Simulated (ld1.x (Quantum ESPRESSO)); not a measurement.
## Configuration tests for La (PAW)

La (Z = 57), PAW, made with ld1.x (Quantum ESPRESSO) 7.5 (LDA (PZ), scalar-relativistic). Core [Kr] 4d10, reference 4f0 5s2 5p6 5d1 6s1.75 6p0.25. Waves: 5s (bound): rcut 3.05, rcutus 3.30 bohr; 6s (bound): rcut 3.05, rcutus 3.30 bohr; 5p (bound): rcut 2.40, rcutus 3.20 bohr; 6p (bound): rcut 2.40, rcutus 3.20 bohr; 5d (bound): rcut 2.25, rcutus 2.90 bohr; 5d channel at 0.15 Ry: rcut 2.25, rcutus 2.90 bohr; 4f (bound, empty): rcut 1.60, rcutus 2.00 bohr; 4f channel at 1.95 Ry: rcut 1.60, rcutus 2.00 bohr. Local part: all-electron potential smoothed inside 2.45 bohr (lloc = -1). Core correction: Bessel-smoothed model core, default radius (core density twice the valence density). Augmentation charge: GAUSS, radius 1.65 bohr.

Energies are relative to the spin-unpolarised reference configuration 4f0 5s2 5p6 5d1 6s1.75 6p0.25; without spin polarisation the order of configurations can differ from experiment. Not all tests gave a result: test run stopped at test 4 of 9 (negative rho).

Its overlap operator is not positive definite in a basis up to 400 Ry (lowest eigenvalue p -0.26), so the file is unfit for use: the generalised eigenproblem breaks down once the basis is large enough, and its test numbers describe a broken file.

```csv
valence configuration,charge,ΔE all-electron (eV),error AE − PS (meV)
4f0 5s2 5p6 5d1 6s2 6p0,0,-0.604,+0.1
4f0 5s2 5p6 5d1 6s1 6p0,+1,5.559,+5.5
4f0 5s2 5p6 5d1 6s0 6p0,+2,16.711,+3.0
```

Levels in the configuration 4f0 5s2 5p6 5d1 6s1 6p0:

```json
{"level": "5s", "all-electron (eV)": "-44.958", "pseudo (eV)": "-45.061"}
{"level": "5p", "all-electron (eV)": "-28.339", "pseudo (eV)": "-28.413"}
{"level": "5d", "all-electron (eV)": "-8.691", "pseudo (eV)": "-8.710"}
{"level": "6s", "all-electron (eV)": "-8.603", "pseudo (eV)": "-8.595"}
```

The ghost test of this file was not conclusive.

Run time: the calculation behind this took 2.3 s of wall time on one thread (processor not recorded).
